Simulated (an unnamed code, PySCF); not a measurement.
B(H)(Me)2(SH2) (C2H9BS), SMILES CBC.S (of its parts, which are bonded in the computed structure), neutral, multiplicity 1. Atoms are numbered in the order given.

```xyz
13

B      0.6681     0.3568    -0.2090
H      1.6531    -0.3192    -0.5288
C      0.8002     1.1031     1.2127
H      1.5281     1.9344     1.0833
H      1.1948     0.4735     2.0378
H     -0.1456     1.5750     1.5609
C     -0.0411     1.1583    -1.4075
H      0.6173     2.0086    -1.6937
H     -1.0182     1.6081    -1.1212
H     -0.1963     0.5638    -2.3336
S     -0.5549    -1.2961     0.2400
H     -1.7873    -0.7182     0.3835
H     -0.8623    -1.7399    -1.0140
```

Geometry: PBE-D3(BJ)/def2-SVP. The structure was generated by enumeration; whether it is a known compound was not checked.

Vertical ionisation energy (IE) and electron affinity (EA) in eV. Rows of orbital energies are one-electron estimates. Where ΔSCF, EOM or ADC give a negative EA the extra electron is unbound and the value depends on the basis.

```csv
level,IE,EA
"−ε(HOMO), −ε(LUMO), HF/def2-TZVP (PySCF)",11.21,-2.87
"−ε(HOMO), −ε(LUMO), PBE/def2-TZVP (PySCF)",6.59,1.37
"ΔSCF, PBE0/def2-SVPD (unnamed code), final states of multiplicity 2 and 2",9.99,-0.80
"ΔSCF, PBE/def2-SVPD (unnamed code), final states of multiplicity 2 and 2",___,___
```

### Question
Fill in the missing entries. (The exact figures need the calculation; the answer reports its results.)

### Answer

- ΔSCF, PBE/def2-SVPD (unnamed code), final states of multiplicity 2 and 2, IE: 9.66
- ΔSCF, PBE/def2-SVPD (unnamed code), final states of multiplicity 2 and 2, EA: -0.68

### Question
What vertical singlet–triplet gap does ΔSCF give with PBE0/def2-SVPD (unnamed code) and with PBE/def2-SVPD (unnamed code)? (The exact figures need the calculation; the answer reports its results.)

### Answer
6.13 and 5.86 eV (triplet above singlet where positive).
